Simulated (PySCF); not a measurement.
Species: TiCp*Br3, C₁₀H₁₅Br₃Ti (singlet state).
Bonds: Ti1–C3, Ti1–C4, Ti1–C6, Ti1–C8, Ti1–C10, Ti1–Br27, Ti1–Br28, Ti1–Br29, C2–C3, C3–C4, C3–C10, C4–C5, C4–C6, C6–C7, C6–C8, C8–C9, C8–C10, C10–C11. Hydrogens: H12, H13, H14 on C2; H15, H16, H17 on C5; H18, H19, H20 on C7; H21, H22, H23 on C9; H24, H25, H26 on C11.

NICS = −σ at a ghost point: NICS(0) at the centroid of the ring atoms, NICS(1) 1 Å to either side along the normal of their mean plane, zz for the tensor component along that normal. Level: GIAO PBE0/pcSseg-1 (pcSseg-2 on Ti) (PySCF, non-relativistic, gas phase) on the PBE0-D3(BJ)/def2-SVP geometry, one conformer. Spin–orbit coupling is left out although an atom past zinc is present.

Ring bond lengths (Å), with Mayer bond orders in brackets: C3–C4 1.425 (1.21), C4–C6 1.427 (1.21), C6–C8 1.424 (1.21), C8–C10 1.427 (1.21), C10–C3 1.425 (1.21).

Question: What do the NICS probes read (ppm)?

Answer: 
| ring | type | NICS(0) | NICS(1), two faces | NICS(1)zz, two faces | rms pucker (Å) | centre to ring atoms, mean (Å) |
| --- | --- | --- | --- | --- | --- | --- |
| C3–C4–C6–C8–C10 | 5-membered carbocycle | -18.8 | -27.1 / -12.0 | 64.5 / -21.0 | 0.01 | 1.21 |

Question: What can be read from them?

Answer: 
- C3–C4–C6–C8–C10: mean NICS(1)zz 21.7 ppm, deshielded. C3, C4, C6, C8, C10 have four or more neighbours, and the NICS criterion for π rings isn't applied. Ti1, outside the ring, lies only 1.00 Å from a NICS(1) probe, which then mostly feels that atom. The two faces differ by 85.5 ppm, so no symmetry operation interchanges them.

Question: At the second NICS(1) probe listed for ring C3–C4–C6–C8–C10, 1 Å off the ring, what do the in-plane components average?

Answer: The isotropic value is a third of the trace: (3 × -12.0 − (-21.0))/2 = -7.5 ppm.

Question: List the ring angles and the Hirshfeld charges of the ring atoms.

Answer: 
- C3–C4–C6–C8–C10: C3 108.0° (-0.011 e), C4 108.0° (-0.014 e), C6 108.0° (-0.011 e), C8 108.0° (-0.012 e), C10 108.0° (-0.014 e); sum 539.9° against 540° for a flat convex ring.

On an Intel Xeon 6975P-C with 2 threads, shared host with 192 logical CPUs at a one-minute load of 18, this took 3.0 min wall, 6.5 min CPU (with the writing of density and orbital grids) and 4.8 GiB of memory at its peak. This is the whole shielding run at PBE0/pcSseg-1 (pcSseg-2 on Ti), SCF included.
